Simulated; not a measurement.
Consider the redistribution: `F[SiH2][TeH]` + `O[SiH2]C(F)F` → `O[SiH2]C(F)[TeH]` + `F[SiH2]F`.

Gas-phase electronic energies from the program, PBE0-D4/def2-TZVP geometries. CCSD(T)/CBS is the MP2 limit (def2-TZVPP, def2-QZVPP) plus CCSD(T) − MP2 in def2-TZVPP, frozen cores. This one scheme is used for every species. DFT in def2-TZVPP. B3LYP here is the variant with VWN-RPA as its local correlation; programs differ in this. Elements past krypton have def2 core potentials. For Te outer-core shells are correlated without core-valence functions, which leaves a few kJ/mol of doubt a bond. Each species was taken in one conformer, which may not be the lowest.

Task: Is it downhill or uphill in electronic energy at CCSD(T)/CBS, and by how much? (Estimate.)

Result: the program gave: Downhill: ΔE = -130.9 kJ/mol.

Task: What do these levels give: PBE-D4, r2SCAN-D4, PBE0-D4, B3LYP-D4, ωB97X-V, ωB97M-V, B2PLYP, PBE0, HF/def2-TZVPP, SCS-MP2/def2-TZVPP, CCSD(T)/def2-TZVPP, MP2/CBS(def2)? (Best estimate.)

Result: Computed: PBE-D4 -107.2, r2SCAN-D4 -115.5, PBE0-D4 -107.9, B3LYP-D4 -118.7, ωB97X-V -110.7, ωB97M-V -116.4, B2PLYP -121.4, PBE0 -104.5, HF/def2-TZVPP -108.1, SCS-MP2/def2-TZVPP -131.9, CCSD(T)/def2-TZVPP -126.6, MP2/CBS(def2) -139.5 kJ/mol.

Largest T1 diagnostic among the species: 0.012.

The D4 term adds −6.4 kJ/mol with B3LYP and −3.3 kJ/mol with PBE0; it sums over pairs of atoms, weighted by their polarisabilities, and B3LYP, whose exchange is more repulsive, gets the larger term. In def2-TZVPP, CCSD(T) changes the Hartree–Fock value by −18.5 kJ/mol (the triples alone add −2.3 kJ/mol) and MP2 changes it by −27.1 kJ/mol.

Wall-clock times of runs on species here (5 to 10 atoms): PBE-D4/def2-TZVPP single point (4 runs), 0.55 to 1.7 s each; wB97X-V/def2-TZVPP single point (4 runs), 1.4 to 6 s each; MP2/def2-QZVPP single point (3 runs), 4.6 to 15 s each; CCSD(T)/def2-TZVPP single point (4 runs), 1.7 s to 2.5 min each. They ran on 2 to 4 threads of AMD EPYC 9R45 or Arm Neoverse V2. The hosts were shared with other jobs. The program was a development build.
